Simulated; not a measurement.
Consider the formal exchange of groups at a Ti–N bond: `[NH2][Ti]([NH2])([OH])[F]` + CH₄ → `[CH3][Ti]([NH2])([OH])[F]` + NH₃.

Gas-phase electronic energies from the program, PBE0-D4/def2-TZVP geometries. CCSD(T)/CBS adds triple-zeta CCSD(T) − MP2 to the extrapolated MP2 energy (def2 sets, frozen cores). This one scheme is used for every species. For Ti outer-core shells are correlated without core-valence functions, which leaves a few kJ/mol of doubt a bond. Scalar relativity is left out up to krypton. Each species was taken in one conformer, which may not be the lowest.

```
                    species  HF/def2-SVP energy (Eh)
`[NH2][Ti]([NH2])([OH])[F]`              -1134.34267
                        CH₄                -40.16918
`[CH3][Ti]([NH2])([OH])[F]`              -1118.32481
                        NH₃                -56.14875
```

(1) Work out ΔE.

Largest T1 diagnostic among the species: 0.024, so the coupled-cluster value is less sure than usual.

Results:

(1) ΔE = (-1118.32481) + (-56.14875) − (-1134.34267) − (-40.16918) = 0.03829 Eh = +100.5 kJ/mol. CCSD(T)/CBS gives +92.0 kJ/mol.

From BLYP to BHLYP (50 % exact exchange), in def2-TZVPP and without D4, ΔE moves by −5.6 kJ/mol. Leaving LDA and LC-ωPBE aside and taking each functional with its dispersion term where it has one, the values, not all of them listed here, spread over 10.4 kJ/mol, from ωB97M-V to BLYP-D4. At CCSD(T), def2-SVP lies +13.2 kJ/mol from the extrapolated value and def2-TZVPP +3.5 kJ/mol.

Wall times of runs on species here (4 to 11 atoms): CCSD(T)/def2-SVP single point (4 runs), 0.2 to 16 s each on 2 to 4 threads, plus one NVIDIA H100 GPU for one of the runs; PBE0-D4/def2-TZVP vibrational analysis (4 runs), 1.7 s to 3.8 min each on 2 to 4 threads, plus one NVIDIA H100 GPU for one of the runs. They ran on AMD EPYC 7R13 or Intel Xeon Platinum 8488C (where recorded). Some hosts and some GPUs were shared, and the program was a development build.
